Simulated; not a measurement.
Consider the ligand exchange at the Al–N bond: `CC1=[N+](C)[Al-]([CH3])([Cl])[N]1C` + silanol → `[CH3][Al]([Cl])[O][SiH3]` + `C/N=C(\C)NC`.

Computed with an electronic-structure code on PBE0-D4/def2-TZVP structures; ΔE is electronic, products minus reactants. CBS: MP2 limit from def2 TZ/QZ plus the TZ coupled-cluster correction, frozen cores. DFT in def2-TZVPP. One conformer a species, not always the lowest.

`CC1=[N+](C)[Al-]([CH3])([Cl])[N]1C`:

```xyz
21

C    -1.063    1.002   -1.711
C    -0.273    0.244   -0.702
N    -0.665   -0.892   -0.141
C    -1.893   -1.563   -0.455
Al    0.946   -0.929    0.901
C     0.816   -0.683    2.827
Cl    2.329   -2.403    0.219
N     0.907    0.622   -0.229
C     1.601    1.805   -0.649
H    -1.742    1.691   -1.201
H    -1.666    0.329   -2.320
H    -0.413    1.589   -2.358
H    -1.997   -2.433    0.192
H    -2.773   -0.928   -0.295
H    -1.919   -1.924   -1.490
H     0.087    0.089    3.091
H     0.515   -1.609    3.327
H     1.779   -0.392    3.258
H     1.011    2.716   -0.498
H     1.899    1.763   -1.703
H     2.513    1.906   -0.061
```

`O[SiH3]`:

```xyz
6

O    -1.023    0.010   -0.771
Si    0.240    0.148    0.277
H    -1.072   -0.778   -1.313
H     0.250   -0.958    1.275
H     0.057    1.445    0.966
H     1.549    0.133   -0.434
```

`[CH3][Al]([Cl])[O][SiH3]`:

```xyz
11

C     1.919   -1.352    0.457
Al    0.934    0.216   -0.084
Cl    1.937    1.949   -0.711
O    -0.743    0.270   -0.079
Si   -2.253    0.847   -0.274
H     1.254   -2.159    0.770
H     2.541   -1.718   -0.365
H     2.594   -1.119    1.284
H    -3.144   -0.247   -0.741
H    -2.274    1.945   -1.278
H    -2.765    1.368    1.021
```

`C/N=C(\C)NC`:

Cartesian coordinates in Å:
```
C -0.284 1.071 1.860
N 0.413 0.651 0.673
C -0.155 -0.191 -0.096
C -1.527 -0.770 0.107
N 0.519 -0.661 -1.190
C 1.779 -0.080 -1.570
H 0.311 1.824 2.379
H -1.265 1.520 1.649
H -0.452 0.247 2.568
H -1.797 -1.480 -0.675
H -2.275 0.026 0.130
H -1.578 -1.286 1.069
H -0.038 -1.073 -1.916
H 1.692 0.986 -1.807
H 2.169 -0.615 -2.436
H 2.488 -0.169 -0.746
```

| level | ΔE (kcal/mol) | difference from CCSD(T)/CBS |
| --- | --- | --- |
| B97M-V | 7.4 | -0.7 |
| r2SCAN0-D4 | 9.2 | 1.1 |
| r2SCANh | 8.1 | 0.0 |
| BHLYP | 4.9 | -3.2 |
| LC-ωPBE | 8.7 | 0.6 |
| MP2/def2-SVP | 9.5 | 1.4 |
| CCSD(T)/def2-SVP | 9.1 | 1.0 |
| HF/def2-QZVPP | 3.8 | -4.3 |
| MP2/def2-QZVPP | 8.6 | 0.5 |
| HF/CBS(def2) | 3.8 | -4.3 |
| CCSD(T)/CBS | 8.1 | 0 |

Largest T1 diagnostic among the species: 0.012.

From BLYP to BHLYP (50 % exact exchange), in def2-TZVPP and without D4, ΔE moves by +2.2 kcal/mol. In def2-TZVPP, CCSD(T) changes the Hartree–Fock value by +4.2 kcal/mol (the triples alone add +0.8 kcal/mol) and MP2 changes it by +4.8 kcal/mol. The D4 term adds +3.0 kcal/mol with B3LYP and +1.8 kcal/mol with PBE0; it sums over pairs of atoms, weighted by their polarisabilities, and B3LYP, whose exchange is more repulsive, gets the larger term.

CCSD(T)/CBS has its own doubt, a few kJ/mol and more with outer-core shells, so smaller differences from it don't rank the levels.

B3LYP here is the variant with VWN-RPA as its local correlation; programs differ in this.

Wall times of runs on species here (6 to 21 atoms): PBE0-D4/def2-TZVPP single point (4 runs), 1 to 5 s each on 2 to 4 threads, plus one NVIDIA H100 GPU for one of the runs; B97M-V/def2-TZVPP single point (4 runs), 3.5 to 9 s each on 2 to 4 threads, plus one NVIDIA H100 GPU for one of the runs; r2SCAN0-D4/def2-TZVPP single point (4 runs), 1.9 to 6.5 s each on 2 to 4 threads, plus one NVIDIA H100 GPU for one of the runs; MP2/def2-QZVPP single point (4 runs), 4.3 to 23 s each on 2 to 4 threads, plus one NVIDIA H100 GPU for one of the runs; PBE0-D4/def2-TZVP relaxation (4 runs), 6 s to 2.9 min each on 2 to 4 threads, plus one NVIDIA H100 GPU for one of the runs; PBE0-D4/def2-TZVP vibrational analysis (3 runs), 22 s to 3.7 min each on 2 to 4 threads. They ran on AMD EPYC 7R13 or AMD EPYC 9R45 (where recorded). Some hosts and some GPUs were shared, and the program was a development build.
